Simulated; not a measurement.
`C=N[SiH](N)Cl` + H₂S → `N[SiH](S)Cl` + `C=N`  (ligand exchange at the Si–N bond)

Calculated with an electronic-structure code (gas phase, PBE0-D4/def2-TZVP geometries, no zero-point term in ΔE). CCSD(T)/CBS adds triple-zeta CCSD(T) − MP2 to the extrapolated MP2 energy (def2 sets, frozen cores). This one scheme is used for every species. Functionals use def2-TZVPP. One conformer a species, not always the lowest.

Task: Is it downhill or uphill in electronic energy at CCSD(T)/CBS, and by how much? (Best estimate.)

Result: the program gave: Downhill: ΔE = -14.4 kJ/mol.

Task: What do these levels give: r2SCAN-D4, r2SCAN0-D4, BHLYP-D4, RPA@PBE/def2-TZVPP, CCSD(T)/def2-TZVPP, SCS-MP2/def2-QZVPP? (An estimate is asked.)

Result: the program gave: r2SCAN-D4 -15.2, r2SCAN0-D4 -14.8, BHLYP-D4 -9.0, RPA@PBE/def2-TZVPP -11.6, CCSD(T)/def2-TZVPP -12.5, SCS-MP2/def2-QZVPP -11.9 kJ/mol.

Task: What do rigid-rotor, harmonic-oscillator terms from PBE0-D4/def2-TZVP frequencies (298.15 K, 1 bar) make of the CCSD(T)/CBS value? (Estimate.)

Result: Computed: ΔZPE = +10.8 kJ/mol, ΔH = -5.6 kJ/mol, ΔS = 3 J/(mol·K), ΔG = -6.5 kJ/mol.

Largest T1 diagnostic among the species: 0.012.

Leaving LDA and LC-ωPBE aside and taking each functional with its dispersion term where it has one, the values, not all of them listed here, spread over 12.8 kJ/mol, from PBE-D4 to CAM-B3LYP-D4. LDA lies +7.2 kJ/mol from PBE without D4. In def2-TZVPP, CCSD(T) changes the Hartree–Fock value by −7.1 kJ/mol (the triples alone add −1.2 kJ/mol) and MP2 changes it by −7.5 kJ/mol.

Wall-clock times of runs on species here (3 to 10 atoms): PBE-D4/def2-TZVPP single point (4 runs), 0.2 to 3.1 s each on 2 to 4 threads; LC-wPBE/def2-TZVPP single point (2 runs), 2.3 to 3.2 s each on 2 to 4 threads; CCSD(T)/def2-QZVPP single point (2 runs), 8 to 21 s each on 2 threads; PBE0-D4/def2-TZVP vibrational analysis (4 runs), 2.9 s to 2.2 min each on 2 to 4 threads. The processor was Arm Neoverse V2 (where recorded). Some hosts were shared, so the times are rough. The program was a development build.
